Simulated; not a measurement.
Excited configurations of the francium ion Fr3+: one electron is placed in a higher orbital outside [Hg] 6p3. The ground configuration is [Hg] 6p4. Calculated with a radial shooting solver on a logarithmic mesh with Libxc functionals: scalar-relativistic Kohn-Sham, PBE, spin-unpolarised, spherical densities, finite nucleus; Fermi nuclear charge, rms radius 5.6951 fm. Excitation = E - E(ground); binding = E(ion) - E, where the ion is the core of charge +4; n* = 4/sqrt(2 binding) in atomic units, and the quantum defect is n - n*.

\begin{tabular}{lrrrrrr}
outer orbital & excitation (eV) & binding (eV) & n* & quantum defect & eigenvalue (eV) & <r> (bohr) \\ \hline
5f & 20.327 & 21.699 & 3.167 & 1.833 & -16.589 & 2.160 \\
6d & 17.795 & 24.231 & 2.997 & 3.003 & -20.469 & 2.895 \\
6f & 29.839 & 12.186 & 4.227 & 1.773 & -10.393 & 5.316 \\
7s & 18.342 & 23.684 & 3.032 & 3.968 & -20.801 & 3.605 \\
7p & 23.312 & 18.714 & 3.411 & 3.589 & -16.439 & 4.323 \\
7d & 28.828 & 13.198 & 4.061 & 2.939 & -11.594 & 5.708 \\
7f & 33.854 & 8.172 & 5.161 & 1.839 & -7.131 & 8.746 \\
\end{tabular}

The Delta-SCF ionisation energy is 42.026 eV (NIST Atomic Spectra Database: 39 eV, theoretical). Self-interaction in the functional shifts the binding energies and quantum defects, so they are the method's values and not measured ones. Spin polarisation and multiplet splitting are left out, so open shells lie too high by an amount that depends on their filling. Spin-orbit splitting is averaged out at the scalar-relativistic level.

Beside tabulated values, note that spin-unpolarised runs miss the spin-polarisation part of the exchange energy of open shells, and scalar-relativistic runs lack spin-orbit coupling.

Cost: 9 timed runs behind this took 0.09 to 0.11 s of wall time each (median 0.1 s), on one thread (processor not recorded).
